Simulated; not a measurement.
Reactions of C$_{5}$H$_{11}$F$_{3}$Zr, SMILES `CC(C)(C)[CH2][Zr]([F])([F])[F]`.

Calculated with an electronic-structure code (gas phase, PBE0-D4/def2-TZVP geometries, no zero-point term in ΔE). CCSD(T)/CBS adds triple-zeta CCSD(T) − MP2 to the extrapolated MP2 energy (def2 sets, frozen cores). This one scheme is used for every species. DFT in def2-TZVPP. Elements past krypton have def2 core potentials. For Br, I, Se, Te, Zr outer-core shells are correlated without core-valence functions, which leaves a few kJ/mol of doubt a bond. Scalar relativity is left out up to krypton. Each species was taken in one conformer, which may not be the lowest.

| reaction | PBE0-D4 (kJ/mol) | B97M-V (kJ/mol) | PBE-D4 (kJ/mol) | B2PLYP (kJ/mol) |
| --- | --- | --- | --- | --- |
| `CC(C)(C)[CH2][Zr]([F])([F])[F]` + HBr → `[F][Zr]([F])([F])[Br]` + `CC(C)(C)C` | -209 | -214 | -204 | -218 |
| `CC(C)(C)[CH2][Zr]([F])([F])[F]` + CH₃NH₂ → `C[NH][Zr]([F])([F])[F]` + `CC(C)(C)C` | -116 | -117 | -116 | -126 |
| `CC(C)(C)[CH2][Zr]([F])([F])[F]` + `CC(C)(C)N` → `CC(C)(C)[NH][Zr]([F])([F])[F]` + `CC(C)(C)C` | -123 | -124 | -122 | -130 |
| `CC(C)(C)[CH2][Zr]([F])([F])[F]` + `CC(C)(C)O` → `CC(C)(C)OC(C)(C)C` + `[CH3][Zr]([F])([F])[F]` | 41 | 34 | 38 | 40 |
| `CC(C)(C)[CH2][Zr]([F])([F])[F]` + `Cl[Si](Cl)(Cl)[TeH]` → `CC(C)(C)[Te][Si](Cl)(Cl)Cl` + `[CH3][Zr]([F])([F])[F]` | -20 | -14 | -25 | -19 |
| `CC(C)(C)[CH2][Zr]([F])([F])[F]` → `[CH3][Zr]([F])([F])[F]` + `C=C(C)C` | 93 | 81 | 82 | 64 |
| `CC(C)(C)[CH2][Zr]([F])([F])[F]` + H₂ → `[CH3][Zr]([F])([F])[F]` + `CC(C)C` | -67 | -69 | -63 | -77 |
| `CC(C)(C)[CH2][Zr]([F])([F])[F]` + H–F → `[F][Zr]([F])([F])[F]` + `CC(C)(C)C` | -225 | -240 | -226 | -240 |
| `CC(C)(C)[CH2][Zr]([F])([F])[F]` + H₂Se → `[F][Zr]([F])([F])[SeH]` + `CC(C)(C)C` | -147 | -145 | -144 | -153 |
| `CC(C)(C)[CH2][Zr]([F])([F])[F]` + HI → `[F][Zr]([F])([F])[I]` + `CC(C)(C)C` | -198 | -196 | -192 | -206 |

Task: Give the CCSD(T)/CBS values in the same order. (Estimate.)

Result: the program gave: -204, -114, -124, 45, -22, 91, -57, -217, -142, -193 kJ/mol.

Largest T1 diagnostic: 0.018, for `[F][Zr]([F])([F])[F]`.

Wall-clock times of runs on species here (2 to 27 atoms): PBE-D4/def2-TZVPP single point (22 runs), 0.1 to 15 s each on 2 to 6 threads, plus one NVIDIA H100 GPU for 5 of the runs; B97M-V/def2-TZVPP single point (22 runs), 0.15 to 17 s each on 2 to 6 threads, plus one NVIDIA H100 GPU for 5 of the runs; PBE0-D4/def2-TZVP relaxation (22 runs), 0.15 s to 1.9 min each on 2 to 6 threads, plus one NVIDIA H100 GPU for 5 of the runs; PBE0-D4/def2-TZVP vibrational analysis (16 runs), 0.15 s to 5.1 min each on 2 to 4 threads. They ran on various AMD EPYC, Arm Neoverse and Intel Xeon processors (where recorded). Some hosts and some GPUs were shared with other jobs. The program was a development build.
